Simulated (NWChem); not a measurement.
Species: GaH5S; SMILES of its parts S.[GaH3]

```xyz
7

Ga     0.0000    -0.9262     0.0146
H      1.3748    -1.0786     0.7783
H     -1.3573    -1.0828     0.8080
H     -0.0168    -1.0580    -1.5632
S     -0.0002     1.7515     0.0741
H      0.9828     1.9521    -0.8282
H     -0.9785     1.9545    -0.8328
```
Atoms are numbered in this order, from 1.

Computed with NWChem. All runs use the structure optimised with B3LYP/6-31G* (spherical d). Ions are spin-unrestricted doublets at the neutral geometry; other ion states weren't tried.

```tsv
level	−ε(HOMO) (eV)
B3LYP/def2-TZVP	7.71
PBE/def2-TZVP	…
M06-2X/def2-TZVP	9.04
r2SCAN/def2-TZVP	6.98
CAM-B3LYP/def2-TZVP	9.30
```

Question: What belongs in the gaps?

Answer: 
- PBE/def2-TZVP, −ε(HOMO) (eV): 6.65
